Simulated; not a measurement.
Results of a calculation; reference values are marked as such.
All-electron atom: Lu4+ in [Xe] 4f13.

Level of theory: Dirac Kohn-Sham, PW91, spin-unpolarised, spherical densities, finite nucleus; open shells fill j = l - 1/2 first; Fermi nuclear charge, rms radius 5.37 fm (a radial shooting solver on a logarithmic mesh with Libxc functionals).

Energy parts (eV):
part                      energy
total                 -396675.35
kinetic                442046.28
electron-nucleus      -983078.10
Hartree                152576.85
exchange-correlation    -8220.37

Orbitals (lengths in bohr, moments of r in powers of bohr; r(90%) holds 90 % of the orbital's charge):
orbital	occ.	eigenvalue (eV)	r(90%)	<r>
1s1/2	2	-63197.59	0.0351	0.01932
2s1/2	2	-10792.48	0.127	0.08125
2p1/2	2	-10305.36	0.112	0.06740
2p3/2	4	-9187.620	0.122	0.07501
3s1/2	2	-2484.284	0.312	0.2122
3p1/2	2	-2268.338	0.304	0.2020
3p3/2	4	-2029.963	0.324	0.2162
3d3/2	4	-1662.581	0.296	0.1898
3d5/2	6	-1610.543	0.301	0.1942
4s1/2	2	-533.9160	0.686	0.4774
4p1/2	2	-445.8775	0.705	0.4844
4p3/2	4	-391.4502	0.752	0.5168
4d3/2	4	-246.4638	0.810	0.5392
4d5/2	6	-236.4952	0.827	0.5505
4f5/2	6	-58.4403	1.14	0.6773
4f7/2	7	-56.8286	1.16	0.6883
5s1/2	2	-105.5745	1.64	1.144
5p1/2	2	-80.2181	1.83	1.259
5p3/2	4	-72.4964	1.96	1.352

The highest occupied level is 4f7/2 at -56.829 eV. For comparison, the ionisation energy in NIST's Atomic Spectra Database is 66.8 eV (semi-empirical). In exact Kohn-Sham theory the highest level is minus the ionisation energy, but local and semilocal functionals leave it too shallow, through self-interaction and a potential that decays too fast; potentials with the right tail come closer. The density falls to 0.001 e/bohr^3 at r = 2.91 bohr. Summed over all electrons, <r^2> = 29.14 bohr^2, which gives a Langevin (diamagnetic) susceptibility term of -23.1 x 10^-6 cm^3/mol.

Beside tabulated values, note that spin-unpolarised runs miss the spin-polarisation part of the exchange energy of open shells.

Cost: the run behind this took 0.16 s of wall time on one thread (processor not recorded).
